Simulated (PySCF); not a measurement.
The PySCF input:
```python
from pyscf import gto, scf, dft, solvent

mol = gto.Mole()
mol.atom = '''
    Si    1.67230000   -0.28990000    0.63100000
    F     2.29410000   -0.89890000   -0.73070000
    Si   -0.28170000    0.82820000    0.12810000
    C    -1.56440000   -0.32200000   -0.68060000
    H     1.54780000   -1.48600000    1.46410000
    H     2.77940000    0.51690000    1.13610000
    H    -0.87690000    1.36140000    1.36470000
    H    -0.07850000    1.97650000   -0.76790000
    H    -1.80200000   -1.16410000   -0.03370000
    H    -1.19830000   -0.72610000   -1.62150000
    H    -2.49180000    0.20400000   -0.88970000
'''
mol.basis = '6-31g'
mol.verbose = 3
mol.build()

mf = dft.RKS(mol)
mf.xc = 'b3lyp'
mf.kernel()
mf.analyze()
```

Task: Give the HOMO energy at the level B3LYP/6-31G in PySCF.

Result: -8.17 eV

Task: Predict the total energy from B3LYP/6-31G.

Result: -1442.190176 Ry

Task: Give the HOMO-LUMO gap at the level B3LYP/6-31G.

Result: 7.74 eV

Task: Estimate the nuclear repulsion energy that B3LYP/6-31G returns for this input.

Result: 220.2664 Eh

Task: Estimate the number of basis functions that B3LYP/6-31G returns for this input.

Result: 58
